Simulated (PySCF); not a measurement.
Al(Cl)2(NH3) (AlCl₂H₃N), SMILES [NH3]->[Al+]([Cl])[Cl] (connectivity only; charge and spin as stated), charge +1, multiplicity 1. Heavy atoms are numbered as in [Al+:1]([Cl:2])([Cl:3])<-[NH3:4]. Hydrogens are named by the atom that carries them.

Coordinates come from a ωB97X-D3(BJ)/def2-SVP optimisation. The multiplicity is an assumed one; other spin states were not compared. The isomer is the one that the SMILES or the coordinates give; other isomers of the formula were not compared.

These are PySCF with PBE/def2-TZVPD values and carry that method's errors.

Mulliken values depend strongly on the basis, most of all with diffuse functions as here. ESP charges are fitted to the potential on shells at 1.4 to 2.0 van der Waals radii. Atomic charges (e), one atom of each kind:

```
atom      meta-Löwdin  ESP fit    IAO  Mulliken
--------  -----------  -------  -----  --------
Al1              0.95     0.64   1.07      0.54
Cl2             -0.18    -0.05  -0.22     -0.05
N4 (NH3)        -0.49    -0.55  -0.64     -0.46
H on N4          0.30     0.35   0.34      0.34
```
